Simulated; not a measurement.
Relative stability

The two ends of one reaction step of C₂H₁₀SeSi, closed shell (PBE0-D4/def2-TZVP).

A:

Si1  (-1.383, 0.742, -0.271)
C2  (1.545, -1.883, 0.607)
H3  (-1.453, -0.742, -0.322)
H4  (-2.698, 1.283, -0.705)
C5  (-0.002, 1.396, -1.338)
H6  (1.112, -1.086, 1.211)
Se7  (-0.929, 1.420, 1.867)
H8  (2.468, -2.232, 1.069)
H9  (1.761, -1.513, -0.396)
H10  (0.838, -2.710, 0.539)
H11  (-0.156, 1.096, -2.378)
H12  (0.963, 1.005, -1.008)
H13  (0.035, 2.487, -1.300)
H14  (-2.102, 0.736, 2.426)
(Å)

B:

Si1  (-0.667, -0.475, -0.806)
C2  (0.716, -1.503, -0.081)
H3  (-1.318, -1.218, -1.924)
H4  (-1.719, -0.257, 0.233)
C5  (-0.046, 1.178, -1.419)
H6  (0.508, 0.353, 3.525)
Se7  (0.185, 1.581, 2.791)
H8  (1.195, -0.969, 0.743)
H9  (1.479, -1.713, -0.836)
H10  (0.345, -2.458, 0.297)
H11  (0.689, 1.043, -2.216)
H12  (0.434, 1.732, -0.608)
H13  (-0.862, 1.787, -1.815)
H14  (-0.938, 0.919, 2.116)
(Å)

Program: an electronic-structure code. Basis: def2-TZVPP. Cores are frozen in the correlated methods. Filled d shells of the heavier atoms are correlated. The def2 sets are not built for correlating such inner shells, so the correlated values are less sure here. B3LYP uses VWN-RPA correlation.

Which structure is lower at CCSD(T), and by how much? (An estimate is asked for; the value comes from the calculation.)

Computed: A, by 65.1 kJ/mol (electronic energy, against the other). By their contacts, A is a complex of CH₆SeSi ([CH3][SiH2][SeH]) + CH₄ and B is a complex of C₂H₈Si (C[SiH2]C) + H₂Se.

All methods give the same order:

```json
{"method": "SPW92", "E(B) − E(A) (kJ/mol)": "59.8"}
{"method": "PBE-D4", "E(B) − E(A) (kJ/mol)": "67.6"}
{"method": "BLYP-D4", "E(B) − E(A) (kJ/mol)": "65.8"}
{"method": "r2SCAN-D4", "E(B) − E(A) (kJ/mol)": "69.1"}
{"method": "B97M-V", "E(B) − E(A) (kJ/mol)": "64.1"}
{"method": "PBE0-D4", "E(B) − E(A) (kJ/mol)": "68.8"}
{"method": "B3LYP-D4", "E(B) − E(A) (kJ/mol)": "66.9"}
{"method": "r2SCAN0-D4", "E(B) − E(A) (kJ/mol)": "69.9"}
{"method": "BHLYP-D4", "E(B) − E(A) (kJ/mol)": "69.3"}
{"method": "CAM-B3LYP-D4", "E(B) − E(A) (kJ/mol)": "63.4"}
{"method": "wB97X-V", "E(B) − E(A) (kJ/mol)": "65.5"}
{"method": "wB97M-V", "E(B) − E(A) (kJ/mol)": "64.8"}
{"method": "B2PLYP", "E(B) − E(A) (kJ/mol)": "67.9"}
{"method": "PBE-QIDH", "E(B) − E(A) (kJ/mol)": "70.0"}
{"method": "RPA on PBE", "E(B) − E(A) (kJ/mol)": "62.6"}
{"method": "HF", "E(B) − E(A) (kJ/mol)": "71.3"}
{"method": "MP2", "E(B) − E(A) (kJ/mol)": "70.0"}
{"method": "CCSD", "E(B) − E(A) (kJ/mol)": "65.0"}
{"method": "CCSD(T)", "E(B) − E(A) (kJ/mol)": "65.1"}
```

No T1 diagnostic of these runs exceeds 0.009.

Labels in which every atom is bracketed show which atoms are joined, not bond orders.

For scale, one of the runs: CCSD(T)/def2-TZVPP, 292 basis functions, launched by `dft run in.yaml --threads 8 --pin off --events-out ev --progress --plain --max-ram 19148MiB`. Hardware: 8 CPU threads of an Intel Xeon, shared host. Wall time 4.2 min; peak host memory 8.8 GiB.
